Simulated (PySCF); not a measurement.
# SMILES CB(C)C([SiH3])=C=C[SiH3], C5H13BSi2

Molfile (atoms numbered from 1):
```
C5H13BSi2
     RDKit          3D

 21 20  0  0  0  0  0  0  0  0999 V2000
   -1.3121   -0.2836   -2.4391 C   0  0  0  0  0  0  0  0  0  0  0  0
   -1.5152    0.5065   -1.0979 B   0  0  0  0  0  0  0  0  0  0  0  0
   -2.6433    1.5985   -0.9699 C   0  0  0  0  0  0  0  0  0  0  0  0
   -0.5925    0.2417    0.1498 C   0  0  0  0  0  0  0  0  0  0  0  0
   -0.7187    1.2272    1.7446 Si  0  0  0  0  0  4  0  0  0  0  0  0
    0.3129   -0.7121    0.0859 C   0  0  0  0  0  0  0  0  0  0  0  0
    1.2366   -1.6342   -0.0032 C   0  0  0  0  0  0  0  0  0  0  0  0
    2.9439   -1.2299   -0.6495 Si  0  0  0  0  0  4  0  0  0  0  0  0
   -2.2772   -0.6444   -2.8321 H   0  0  0  0  0  0  0  0  0  0  0  0
   -0.5999   -1.1201   -2.3956 H   0  0  0  0  0  0  0  0  0  0  0  0
   -0.9463    0.4362   -3.1952 H   0  0  0  0  0  0  0  0  0  0  0  0
   -3.3863    1.2553   -0.2261 H   0  0  0  0  0  0  0  0  0  0  0  0
   -3.1798    1.8100   -1.9060 H   0  0  0  0  0  0  0  0  0  0  0  0
   -2.2484    2.5477   -0.5680 H   0  0  0  0  0  0  0  0  0  0  0  0
   -0.4921    2.6809    1.4767 H   0  0  0  0  0  0  0  0  0  0  0  0
   -2.0832    1.0815    2.3391 H   0  0  0  0  0  0  0  0  0  0  0  0
    0.2975    0.7483    2.7276 H   0  0  0  0  0  0  0  0  0  0  0  0
    0.9912   -2.6586    0.3047 H   0  0  0  0  0  0  0  0  0  0  0  0
    3.9767   -1.4613    0.4065 H   0  0  0  0  0  0  0  0  0  0  0  0
    2.9716    0.2009   -1.0690 H   0  0  0  0  0  0  0  0  0  0  0  0
    3.2761   -2.1036   -1.8162 H   0  0  0  0  0  0  0  0  0  0  0  0
  1  2  1  0
  2  3  1  0
  2  4  1  0
  4  5  1  0
  4  6  2  0
  6  7  2  0
  7  8  1  0
  1  9  1  0
  1 10  1  0
  1 11  1  0
  3 12  1  0
  3 13  1  0
  3 14  1  0
  5 15  1  0
  5 16  1  0
  5 17  1  0
  7 18  1  0
  8 19  1  0
  8 20  1  0
  8 21  1  0
M  END
```

Level of theory: PySCF, quadratic response CAM-B3LYP/aug-cc-pVDZ first hyperpolarisability, Taylor convention, gas phase. Geometry: PBE0-D3(BJ)/def2-SVP.

Q: Give the tensor of the static β(0;0,0) in the axes of these coordinates.

A: In au, Taylor convention; rows are the first index (the induced dipole):
```csv
,xx,yy,zz,xy,xz,yz
x,-29.9,-27.0,+55.8,-1.8,+75.4,-25.5
y,-1.8,-27.7,-70.2,-27.0,-25.5,-19.4
z,+75.4,-19.4,-67.8,-25.5,+55.8,-70.2
```
Norm of βᵢ = ⅓ Σⱼ (βᵢⱼⱼ + βⱼᵢⱼ + βⱼⱼᵢ): 100.5 au, hyper-Rayleigh value 77.3 au.

Timing: the PySCF run behind this (21 atoms in its input) took 2.2 min (wall time) on one thread of Arm Neoverse V1, with a peak memory of 1.4 GiB. The host was shared with other jobs, which can slow a run.
